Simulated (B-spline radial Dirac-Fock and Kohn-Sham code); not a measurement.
Cm: scattering cross sections and density moments

System: atomic curium in the configuration 1s2 2s2 2p6 3s2 3p6 3d10 4s2 4p6 4d10 4f14 5s2 5p6 5d10 5f7 6s2 6p6 6d1 7s1 7p1 (not the ground configuration).

These are calculated numbers from an atomic code on a B-spline grid; the model is configuration-average Dirac-Fock orbitals.

* Sum of ⟨r⟩: 60.85 bohr
* Sum of ⟨r²⟩: 120.2 bohr²
* Sum of ⟨1/r⟩: 850.59 per bohr
* Langevin diamagnetic susceptibility: -95.2 × 10⁻⁶ cm³/mol
* Lamb shielding (α²/3)Σ⟨1/r⟩: 15100 ppm

Coherent scattering is the Thomson cross section weighted by f₀², without anomalous dispersion; incoherent scattering is Klein-Nishina weighted by S. The Lamb formula is the non-relativistic shielding expression. Electron correlation is left out.

| hν (keV) | coherent (b) | incoherent (b) | incoherent per electron (b) |
| --- | --- | --- | --- |
| 1 | 5843 | 1.747 | 0.0182 |
| 5 | 3847 | 10.35 | 0.108 |
| 8.0478 | 2833 | 15.21 | 0.158 |
| 17.4793 | 1378 | 25.23 | 0.263 |
| 20 | 1179 | 27.01 | 0.281 |
| 50 | 338.8 | 36.97 | 0.385 |
| 200 | 33.68 | 35.66 | 0.371 |
| 500 | 6.303 | 26.92 | 0.280 |

Incoherent scattering overtakes coherent scattering between 50 and 200 keV.
